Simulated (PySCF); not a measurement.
# Steps of a relaxation of Pr(SH)3(H2O)

Pr(SH)3(H2O) (singlet in the valence; each metal's 4f electrons, 2 of them, lie in its core potential, out of spins and levels). PySCF 2.14.0, RKS PBE0, Pr lcecp-1-SVP with ECP48, S def2-SVP, H def2-SVP, O def2-SVP; non-relativistic Hamiltonian with scalar-relativistic core potentials where named; density fitting; no spin-orbit coupling. Origin of the start: template. Columns: position (Å) and force (eV/Å). Energies are counted from the last step; some of the 28 steps are shown. Forces carry noise of the integration grid, about 0.01 to 0.03 eV/Å.

Run from Python with OMP_NUM_THREADS=2. Where DIIS fails, smearing, a level shift and second-order steps follow.
It took 6.5 min on 2 threads of Arm Neoverse V2 (shared host), from the converged density of the start.

```xyz
10
step 0  E = 0.434 eV
Pr   -0.0997    0.1059   -0.1080     0.66   -0.74    0.72
S     1.5101    1.7157    1.5018    -0.65    0.01   -0.62
H     2.2313    0.8448    2.2230     0.06   -0.28    0.04
S    -1.7095   -1.5039    1.5018     0.47    0.14   -0.72
H    -2.4307   -0.6330    2.2230    -0.03    0.29    0.13
S     1.5101   -1.5039   -1.7178    -0.35    0.76    0.27
H     1.1699   -2.7559   -1.3776    -0.19   -0.21    0.14
O    -1.5633    1.5695   -1.5716    -0.14    0.23   -0.13
H    -1.5896    2.5388   -1.5979     0.04   -0.15    0.04
H    -2.2183    1.2814   -2.2266     0.14   -0.06    0.13
```

```xyz
10
step 9  E = 0.097 eV
Pr    0.0130   -0.0532    0.0566    -0.04    0.05   -0.02
S     1.1753    1.8982    1.5485    -0.02   -0.15    0.01
H     2.1785    1.0467    1.8855     0.00    0.11   -0.05
S    -1.9275   -1.5399    1.1921    -0.01    0.07   -0.01
H    -2.1542   -0.6148    2.1561     0.00   -0.03    0.01
S     1.5345   -1.4953   -1.6288    -0.03   -0.13    0.04
H     0.8184   -2.6367   -1.4396     0.05    0.14   -0.02
O    -1.3791    1.4672   -1.4209     0.01   -0.04    0.01
H    -1.3774    2.4318   -1.4796     0.04   -0.04    0.01
H    -2.0710    1.1552   -2.0193     0.01    0.02    0.03
```

```xyz
10
step 18  E = 0.033 eV
Pr    0.0205   -0.2368    0.1123     0.03    0.00    0.13
S     0.9563    1.8962    1.4967     0.25   -0.14    0.07
H     2.2511    1.4693    1.5677    -0.26    0.12   -0.08
S    -2.1692   -1.5166    1.0538     0.07   -0.04   -0.08
H    -2.2472   -0.6795    2.1137    -0.03    0.05    0.03
S     1.6585   -1.5843   -1.5465    -0.07   -0.03    0.02
H     0.7431   -2.5843   -1.5949     0.05   -0.03   -0.03
O    -1.2563    1.3677   -1.2769    -0.31   -0.22   -0.18
H    -1.0281    2.2970   -1.3745     0.06    0.22   -0.01
H    -2.1180    1.2305   -1.7010     0.21    0.06    0.13
```

Where does the relaxation end?

It stopped unconverged at step 27:
```xyz
10
step 27  E = 0
Pr    0.0111   -0.2702    0.1532
S     0.9278    1.8653    1.5383
H     2.2400    1.6274    1.2934
S    -2.2323   -1.5128    0.9885
H    -2.3446   -0.7189    2.0810
S     1.6948   -1.6572   -1.4219
H     0.8264   -2.6692   -1.6770
O    -1.2120    1.3649   -1.2908
H    -0.9566    2.2988   -1.2658
H    -2.1440    1.3315   -1.5484
```
